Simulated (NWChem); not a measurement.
|  | SMILES | formula | geometry optimised at |
|---|---|---|---|
| A | [F][Sb]([F])[Cl] | SbClF2 | PBE0/def2-SVP |
| B | OC[SiH2]O[SiH3] | CH8O2Si2 | PBE0/def2-SVP |
| C | [NH2][Be][I] | BeNH2I | PBE0/def2-SVP |
| D | [OH][Be][SeH] | BeH2SeO | PBE0/def2-SVP |

Problem. Rank by static isotropic polarisability, lowest first, as NWChem gives it at PBE0/def2-SVPD; def2 core potentials past Kr. Flexible species stand in one conformer each, which need not be the lowest.

Solution. D (48.4 bohr³), A (52.6 bohr³), C (59.7 bohr³), B (75.0 bohr³)
